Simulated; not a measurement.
Gas-phase electronic energies from the program, PBE0-D4/def2-TZVP geometries. CCSD(T)/CBS adds triple-zeta CCSD(T) − MP2 to the extrapolated MP2 energy (def2 sets, frozen cores). DFT in def2-TZVPP. B3LYP here is the variant with VWN-RPA as its local correlation; programs differ in this. For Br outer-core shells are correlated without core-valence functions, which leaves a few kJ/mol of doubt a bond. Scalar relativity is left out up to krypton. One conformer a species, not always the lowest.

Reaction (formal exchange of groups at the Si–O bond): `O[SiH](Br)O[SiH3]` + `C=NCS` → `C=N[SiH](O)Br` + `[SiH3]OCS`

```
             level  ΔE (kJ/mol)  difference from CCSD(T)/CBS
          B3LYP-D4        115.5                         -5.8
           ωB97X-V        115.1                         -6.2
           ωB97M-V        115.7                         -5.6
               PBE        107.8                        -13.5
    MP2/def2-TZVPP        123.7                          2.4
   CCSD/def2-TZVPP        121.1                         -0.2
CCSD(T)/def2-TZVPP        120.3                         -1.0
     HF/def2-QZVPP        121.2                         -0.1
SCS-MP2/def2-QZVPP        123.2                          1.9
    CCSD/CBS(def2)        122.1                          0.8
       CCSD(T)/CBS        121.3                            0
```

Largest T1 diagnostic among the species: 0.012.

From PBE to PBE0 (25 % exact exchange), in def2-TZVPP and without D4, ΔE moves by +5.2 kJ/mol.

CCSD(T)/CBS has its own doubt, a few kJ/mol and more with outer-core shells, so smaller differences from it don't rank the levels.

Wall-clock times of runs on species here (9 to 10 atoms): PBE0-D4/def2-TZVPP single point (4 runs), 2.6 to 3.6 s each; wB97X-V/def2-TZVPP single point (4 runs), 6 to 8.5 s each; MP2/def2-QZVPP single point (4 runs), 19 to 24 s each; CCSD(T)/def2-TZVPP single point (4 runs), 63 s to 3.7 min each. They ran on 2 to 4 threads of various AMD EPYC, Arm Neoverse and Intel Xeon processors. The hosts were shared, so the times are rough. The program was a development build.
